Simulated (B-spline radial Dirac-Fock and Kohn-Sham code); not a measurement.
# Photoemission from Th²⁺ at 6680 eV, detector at θ = 54.7°, φ = 0°

System: thorium as Th²⁺ in the configuration [Rn] 5f1 6d1. Level of theory: Dirac-Hartree-Slater photoionisation with a Latter tail; cross sections with all multipoles, angular parameters from the dipole term and its interference with E2; a radial finite-basis atomic code. Thresholds are orbital energies of the model. For linearly polarised light dσ/dΩ = σ/(4π) [1 + β P₂(cos θ) + (δ + γ cos²θ) sin θ cos φ], with θ from the polarisation vector and φ the angle between the beam and the projection of the electron momentum on the plane normal to the polarisation. The dipole factor is 1 + βP₂ and the non-dipole term is the rest of the bracket. Open shells are filled statistically over j.

```csv
subshell,threshold (eV),σ (kb),β,γ,δ,dipole factor,non-dipole term,dσ/dΩ (kb/sr)
3s,5166.5,9.47,1.80,1.03,-0.002,1.002,+0.279,0.966
3p1/2,4840.6,14.3,1.44,0.26,0.020,1.001,+0.088,1.24
3p3/2,4044.0,31.4,1.53,-0.05,0.015,1.001,-0.001,2.50
3d3/2,3510.3,33.4,1.24,0.19,0.095,1.001,+0.129,3.00
3d5/2,3345.9,43.9,1.23,0.33,0.089,1.001,+0.161,4.06
4s,1319.0,3.14,1.84,0.15,-0.005,1.002,+0.037,0.260
4p1/2,1170.8,4.10,1.68,0.01,-0.010,1.001,-0.006,0.325
4p3/2,964.2,8.06,1.74,0.00,0.014,1.002,+0.011,0.649
4d3/2,722.8,6.48,1.41,0.60,0.081,1.001,+0.231,0.635
4d5/2,684.3,8.51,1.31,0.68,0.083,1.001,+0.254,0.850
4f5/2,366.2,1.67,0.94,1.21,0.266,1.001,+0.546,0.206
4f7/2,356.2,2.04,0.90,1.22,0.272,1.001,+0.556,0.252
5s,303.0,0.834,1.85,0.05,-0.005,1.002,+0.009,0.0671
5p1/2,245.8,0.986,1.71,0.03,-0.010,1.002,0.000,0.0786
5p3/2,197.7,1.87,1.77,0.04,0.015,1.002,+0.023,0.152
5d3/2,112.7,1.18,1.43,0.67,0.078,1.001,+0.246,0.117
5d5/2,105.6,1.54,1.31,0.74,0.080,1.001,+0.268,0.155
5f5/2,19.20,0.00983,0.93,1.22,0.260,1.001,+0.544,0.00121
5f7/2,18.46,0.0117,0.89,1.23,0.267,1.001,+0.553,0.00144
6s,60.79,0.172,1.85,0.03,-0.005,1.002,+0.004,0.0138
6p1/2,44.09,0.174,1.71,0.04,-0.010,1.002,+0.001,0.0139
6p3/2,35.90,0.308,1.77,0.05,0.015,1.002,+0.025,0.0252
6d3/2,16.98,0.0108,1.43,0.68,0.077,1.001,+0.248,0.00107
6d5/2,16.34,0.0136,1.31,0.75,0.080,1.001,+0.270,0.00138
```

Values without a named source are computed, but for edge energies of neutral atoms, which are taken from tables.
